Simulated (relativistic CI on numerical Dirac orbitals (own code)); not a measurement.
**Slater and spin-orbit integrals, Mc CII**

Computed by Dirac-Coulomb-Breit CI, orbitals from a KLI potential per configuration, model QED (radiative potential, 1s self-energy scaled to tabulated hydrogen-like ionisation energies up to Z = 110 and extrapolated), unscaled Slater integrals (own radial code, finite nucleus).

Slater integrals F^k, G^k are unscaled and averaged over j, outside the closed core [Ne]; ζ comes from projecting the Hamiltonian with its Breit term on Σ l·s of the shell.

- 3s²3p²: F^2(3p,3p) = 906900, ζ(3p) = 1.8924e+07 cm⁻¹; <r>(3p) = 0.1019, <r^2>(3p) = 0.01229 (bohr units).
- 3s²3p3d: ζ(3p) = 1.8928e+07, F^2(3p,3d) = 937670, G^1(3p,3d) = 989780, G^3(3p,3d) = 658040, ζ(3d) = 1.9776e+06 cm⁻¹; <r>(3p) = 0.102, <r^2>(3p) = 0.01229, <r>(3d) = 0.09493, <r^2>(3d) = 0.01042 (bohr units).
- 3s3p³: F^2(3p,3p) = 906860, G^1(3s,3p) = 1.1895e+06, ζ(3p) = 1.893e+07 cm⁻¹; <r>(3s) = 0.09635, <r^2>(3s) = 0.01079, <r>(3p) = 0.1019, <r^2>(3p) = 0.01229 (bohr units).

Averages of the first 10 configurations, taken without configuration mixing, which lowers the lowest level and can move excited configurations by several eV; other configurations of the list can lie among them:

```json
{"Configuration": "3s²3p²", "Parity": "even", "States": "15", "Average energy above the lowest level (eV)": "4676.6"}
{"Configuration": "3s²3p3d", "Parity": "odd", "States": "60", "Average energy above the lowest level (eV)": "6620.5"}
{"Configuration": "3s3p³", "Parity": "odd", "States": "40", "Average energy above the lowest level (eV)": "7362.7"}
{"Configuration": "3s²3d²", "Parity": "even", "States": "45", "Average energy above the lowest level (eV)": "8580.2"}
{"Configuration": "3p⁴", "Parity": "even", "States": "15", "Average energy above the lowest level (eV)": "10091.7"}
{"Configuration": "3s3p²3d", "Parity": "even", "States": "300", "Average energy above the lowest level (eV)": "9288.3"}
{"Configuration": "3p²3d²", "Parity": "even", "States": "675", "Average energy above the lowest level (eV)": "13922.4"}
{"Configuration": "3s3p3d²", "Parity": "odd", "States": "540", "Average energy above the lowest level (eV)": "11229.7"}
{"Configuration": "3p³3d", "Parity": "odd", "States": "200", "Average energy above the lowest level (eV)": "11999.2"}
{"Configuration": "3s²3d4s", "Parity": "even", "States": "20", "Average energy above the lowest level (eV)": "14025.6"}
```

Timing: the calculation behind this needed 0.71 s of wall time on one thread (processor not recorded).
